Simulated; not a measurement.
Ligand-field states of [Cu(CN)2F2]2- (CuC2N2F2²⁻) at its B3LYP-D4/def2-SVPD geometry (relaxed as a doublet).

```xyz
7

Cu    0.270   -0.428   -0.342
C     0.645    0.189    1.564
N     0.822    0.496    2.679
C    -1.284    0.824   -0.754
N    -2.134    1.584   -1.017
F    -0.447   -1.926   -1.339
F     2.128   -0.740   -0.791
```

CASSCF(9,5) on the Cu 3d shell in def2-SVP, averaged with equal weights over 5 doublets, then SC-NEVPT2; no spin–orbit coupling. The space holds no ligand orbitals and no second d shell, so covalent complexes are described poorly.

(1) Estimate the states' energies above the lowest.

## Answers

(1) 
| state | CASSCF (cm⁻¹) | NEVPT2 (cm⁻¹) |
| --- | --- | --- |
| doublet 1 | 0 | 0 |
| doublet 2 | 6598 | 9087 |
| doublet 3 | 7801 | 10232 |
| doublet 4 | 8090 | 10849 |
| doublet 5 | 9705 | 12782 |
The lowest NEVPT2 state is a doublet. Run time 12 s (4 threads of Arm Neoverse N1 on a shared host).
